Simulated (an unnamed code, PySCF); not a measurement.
Energy difference R1 → P1, each structure at its B3LYP-D3(BJ)/def2-TZVP stationary point, reached from a drawn start; harmonic modes at that level show minima.
R1, B2ClH5O (SMILES BOB.Cl) (charge 0, multiplicity 1):
```xyz
9

O     -0.1495     0.3305     0.7122
B     -1.3015    -0.3299     0.6693
H     -1.5373    -1.0152    -0.2886
H     -2.0716    -0.2308     1.5730
B      1.0585     0.8790     0.5089
H      1.1139     1.9402    -0.0289
H      2.0167     0.3033     0.9200
H     -0.1183    -1.0702    -1.7332
Cl     0.9889    -0.8068    -2.3328
```
P1, B2ClH5O (SMILES BCl.BO) (charge 0, multiplicity 1):
```xyz
9

B     -0.6549    -2.0343     0.0023
H     -0.9619    -3.1742     0.1073
H     -1.4221    -1.1337    -0.0135
Cl     1.0459    -1.6637    -0.1363
B      0.4596     1.5227    -0.4047
H     -0.1565     1.2276    -1.3809
H      1.6350     1.7439    -0.4297
O     -0.2416     1.6341     0.7474
H      0.2963     1.8778     1.5080
```

P less R. No zero-point or thermal terms. One arrangement of each flexible species, with no search for the lowest. No counterpoise correction.

Correlated levels freeze the cores. CBS(a, b) extrapolates the correlation energy as X⁻³ and adds the Hartree–Fock energy of set b.

The values were computed with the unnamed code with Gaussian orbitals; PySCF for the D3/D4 terms. Each number belongs to the level named beside it.

Problem. Give the reaction energy at the level MP2/CBS(aug-cc-pV(T+d)Z, aug-cc-pV(Q+d)Z) + ΔCCSD(T)/aug-cc-pV(T+d)Z.

Solution. 17 kJ/mol

Problem. Predict the reaction energy from SCS-MP2/aug-cc-pV(D+d)Z.

Solution. 0 kJ/mol

Problem. What is the computed reaction energy (revPBE-D4/def2-TZVPPD)?

Solution. 18 kJ/mol
